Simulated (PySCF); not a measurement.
ORD: `N#C[SiH2][C@@H]1C[Si@@H]1[Se][SiH3]`, C$_{3}$H$_{9}$NSeSi$_{3}$

Geometry:
```csv
atom,x (Å),y (Å),z (Å)
N1,-1.312,2.528,1.989
C2,-1.509,1.506,1.509
Si3,-1.810,-0.162,0.718
C4,-1.069,-0.022,-1.005
C5,-0.876,-1.319,-1.823
Si6,0.731,-0.413,-1.470
Se7,2.117,-1.305,0.096
Si8,2.579,0.544,1.371
H9,-1.122,-1.152,1.550
H10,-3.262,-0.368,0.711
H11,-1.507,0.780,-1.592
H12,-1.301,-1.317,-2.817
H13,-1.091,-2.242,-1.303
H14,1.391,0.368,-2.503
H15,1.326,1.026,1.933
H16,3.513,0.035,2.363
H17,3.195,1.524,0.482
```

Theory: TDDFT BHandHLYP/def2-SVPD circular dichroism and optical rotation, one conformer, gas phase in PySCF 2.14.0. Geometry: GFN2-xTB.

The molecule is flexible and this is one conformer; a measurement averages over conformers. The calculation is non-relativistic, which matters for the atoms heavier than Zn.

Stereocentres: C4 S, Si6 S.

Problem. Give the optical rotatory dispersion at 633, 589.3, 546, 436, 405, 365, 355 nm.

Solution. [α] in deg dm⁻¹ (g/mL)⁻¹:
```
λ (nm)  origin-invariant length gauge  modified velocity gauge  length gauge (centre of mass)  isotropic polarisability (au)
   633                         -141.5                   -156.7                         -140.5                          145.2
 589.3                         -169.2                   -187.2                         -168.0                          146.0
   546                         -206.2                   -227.8                         -204.8                          146.9
   436                         -389.9                   -428.8                         -387.4                          150.8
   405                         -492.6                   -540.5                         -489.4                          152.7
   365                         -705.5                   -771.6                         -701.1                          156.0
   355                         -782.3                   -854.7                         -777.4                          157.0
```

Problem. And for the mirror image at 589.3 nm?

Solution. +169.2 deg dm⁻¹ (g/mL)⁻¹ (origin-invariant length gauge): the same size and the opposite sign.

Problem. What is the molar rotation [Φ] = [α]·M/100 of the geometry above at 589.3 nm?

Solution. With M = 222.34 g/mol, -376.2 deg cm² dmol⁻¹ (origin-invariant length gauge).

The first excitation lies at 5.60 eV (221 nm) with R = +0.8 × 10⁻⁴⁰ esu² cm² (velocity form).

The PySCF run behind this (17 atoms in its input) took 2.5 min (wall time) on one thread of Arm Neoverse V2, with a peak memory of 1.2 GiB. The host was shared, so the time is rough.
